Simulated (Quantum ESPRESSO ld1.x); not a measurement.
Results of a calculation; reference values are marked as such.
Ionisation ladder of lawrencium, from Lr XVII to Lr XXVIII. Each ion is in the ground configuration listed by NIST, and IE = E(next ion) - E(this ion). Code: ld1.x of Quantum ESPRESSO 7.5. Model: Dirac Kohn-Sham, PW91, spin-unpolarised, spherical densities, point nucleus; open shells fill j = l - 1/2 first.

| species | configuration | E (hartree) | IE, Delta-SCF (eV) | IE, NIST (eV) | kind | error (eV) |
|---|---|---|---|---|---|---|
| Lr XVII | [Hg] 5f7 | -37708.17 | 319.72 | 344 | theory | -24.3 |
| Lr XVIII | [Hg] 5f6 | -37696.42 | 351.52 | 374 | theory | -22.5 |
| Lr XIX | [Hg] 5f5 | -37683.50 | 379.99 | 403 | theory | -23.0 |
| Lr XX | [Hg] 5f4 | -37669.54 | 409.07 | 431 | theory | -21.9 |
| Lr XXI | [Hg] 5f3 | -37654.51 | 438.75 | 459 | theory | -20.2 |
| Lr XXII | [Hg] 5f2 | -37638.38 | 469.03 | 487 | theory | -18.0 |
| Lr XXIII | [Hg] 5f1 | -37621.15 | 511.14 | 510 | theory | +1.1 |
| Lr XXIV | [Xe] 4f14 5d10 5f1 6s1 | -37602.36 | 535.10 | 540 | theory | -4.9 |
| Lr XXV | [Xe] 4f14 5d10 5f1 | -37582.70 | 553.86 | 560 | theory | -6.1 |
| Lr XXVI | [Xe] 4f14 5d10 | -37562.34 | 746.20 | 745 | theory | +1.2 |
| Lr XXVII | [Xe] 4f14 5d9 | -37534.92 | 781.15 | 779 | theory | +2.1 |
| Lr XXVIII | [Xe] 4f14 5d8 | -37506.21 | 816.47 | 814 | theory | +2.5 |

Reference values: NIST Atomic Spectra Database (exp. = measured, semi-emp. = semi-empirical, theory = theoretical value adopted there). The ionisation energy per charge of the ion left behind rises most, in proportion, at Lr XXVI ([Xe] 4f14 5d10), from 22.155 to 28.700 eV. Spin polarisation and multiplet splitting are left out, so open shells lie too high by an amount that depends on their filling.

Beside tabulated values, note that spin-unpolarised runs miss the spin-polarisation part of the exchange energy of open shells.

Time and hardware: 13 timed runs behind this took 1.2 to 2.3 s of wall time each (median 1.9 s), on one thread (processor not recorded).
